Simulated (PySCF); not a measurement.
A mixed set of molecules.

All values: CAM-B3LYP/def2-SVPD (PySCF) at GFN2-xTB geometries, gas phase, one conformer each. Core orbitals are frozen in the response; Δα² is half the sum of the squared differences of the principal polarisabilities.

**Question.** Rank by HOMO–LUMO gap, highest first.
A. `C#CC(=O)OCC#N`
B. `N#CCC#CC(=O)O`
C. `[H]/N=C\c1cc[nH]n1`
D. `C=C(/C=C\F)CC(F)F`

**Answer.** A (9.53 eV), B (9.33 eV), C (8.81 eV), D (8.24 eV).

**Question.** Rank by HOMO energy, highest first.
A. `C#CC(=O)OCC#N`
B. `C(C/C=C\C=C)(F)(F)F`
C. `[H]/N=C\c1cc[nH]n1`
D. `N#CCC#CC(=O)O`
E. `C=CC(OCF)=C(F)F`

**Answer.** E (-8.12 eV), B (-8.30 eV), C (-8.75 eV), D (-10.04 eV), A (-10.37 eV).

All values together:

```
            SMILES  formula  μ (D)  HOMO (eV)  LUMO (eV)  α (Å³)  Δα (Å³)  electrons  α per electron (Å³)
 C=C(/C=C\F)CC(F)F   C6H7F3   3.28      -8.36      -0.12   11.40     5.90         70                0.163
        C=Cn1nccn1   C4H5N3   0.36      -8.37      -0.12   10.20     7.81         50                0.204
     C#CC(=O)OCC#N  C5H3NO2   3.83     -10.37      -0.84    9.97     5.46         56                0.178
     N#CCC#CC(=O)O  C5H3NO2   2.92     -10.04      -0.71   10.20     6.53         56                0.182
[H]/N=C\c1cc[nH]n1   C4H5N3   5.08      -8.75       0.05    9.85     6.50         50                0.197
 C=C/C=C\CC(F)(F)F   C6H7F3   2.59      -8.30      -0.09   11.93     8.59         70                0.170
   C=CC(OCF)=C(F)F  C5H5F3O   1.94      -8.12       0.15   10.47     6.24         70                0.150
```

Conformers: `[CH2:1]=[C:2](/[CH:3]=[CH:4]\[F:5])[CH2:6][CH:7]([F:8])[F:9]` with C1–C2–C3–C4 179°, C1–C2–C6–C7 101°, C2–C6–C7–F8 180°; `[CH2:1]=[CH:2][n:3]1[n:4][cH:5][cH:6][n:7]1` with C1–C2–N3–N4 180°; `[CH:1]#[C:2][C:3](=[O:4])[O:5][CH2:6][C:7]#[N:8]` with C2–C3–O5–C6 180°, C3–O5–C6–C7 106°; `[N:1]#[C:2][CH2:3][C:4]#[C:5][C:6](=[O:7])[OH:8]` with C5–C6–O8–H -179°; `[H]/[N:1]=[CH:2]\[c:3]1[cH:4][cH:5][nH:6][n:7]1` with N1–C2–C3–C4 180°; `[CH2:1]=[CH:2]/[CH:3]=[CH:4]\[CH2:5][C:6]([F:7])([F:8])[F:9]` with C1–C2–C3–C4 178°, C3–C4–C5–C6 118°; `[CH2:1]=[CH:2][C:3]([O:4][CH2:5][F:6])=[C:7]([F:8])[F:9]` with C1–C2–C3–O4 1°, C2–C3–O4–C5 -172°, C3–O4–C5–F6 65°.

**Question.** How closely does the mean polarisability follow the number of electrons in this set?

**Answer.** The correlation coefficient is 0.81; α per electron runs from 0.150 to 0.204 Å³.

Timing: 7 timed runs behind this (TDDFT CAM-B3LYP/def2-SVPD; inputs of 11 to 16 atoms) took 19 s to 1.8 min of wall time each (median 49 s), on one thread of various AMD EPYC, Arm Neoverse and Intel Xeon processors (where recorded). Some hosts were shared with other jobs.
